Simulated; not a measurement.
## Which isomer of CH5AlBF gives these data?

These gas-phase data were calculated for one isomer of CH5AlBF at PBE0-D3(BJ)/pcseg-1 (harmonic, unscaled wavenumbers; equilibrium rotational constants with average atomic masses):

```
rotational constants            : 14.35, 2.701, 2.552 GHz
all wavenumbers above 1500 cm⁻¹ : 3148, 3056, 2645, 1951, 1941
dipole moment                   : 1.70 D (PBE0/def2-TZVPD)
```

Candidates:

(1) `FB[CH2][AlH2]`, a singlet
(2) `B[CH2][AlH][F]`, a singlet

**Question.** Which structure fits?

**Answer.** Candidate (1). 1 mode lies between 2350 and 2900 cm⁻¹, one for each B–H bond, while (2) has 2.

The same quantities for all candidates:

|  | rotational constants (GHz) | wavenumbers above 1500 cm⁻¹ | dipole (D) | E above the lowest, PBE0-D3(BJ)/pcseg-1 (kcal/mol) |
| --- | --- | --- | --- | --- |
| (1) | 14.35, 2.701, 2.552 | 3148, 3056, 2645, 1951, 1941 | 1.70 | 7.9 |
| (2) | 12.41, 3.284, 3.02 | 3144, 3058, 2675, 2592, 1987 | 1.84 | 0.0 |

Harmonic stretches to hydrogen usually lie a few per cent above observed fundamentals. Each candidate is one conformer. Programs: an electronic-structure code.

Run times: 6 timed runs behind this (inputs of 9 atoms) took 4.5 to 57 s of wall time each (median 24 s), on 2 threads of Arm Neoverse V2. Launch command: `dft run input.yaml --threads 2 --pin off --max-ram 4350MiB --events-out events.jsonl --progress --plain --runs-dir runs`. The hosts were shared with other jobs. The program was a development build.
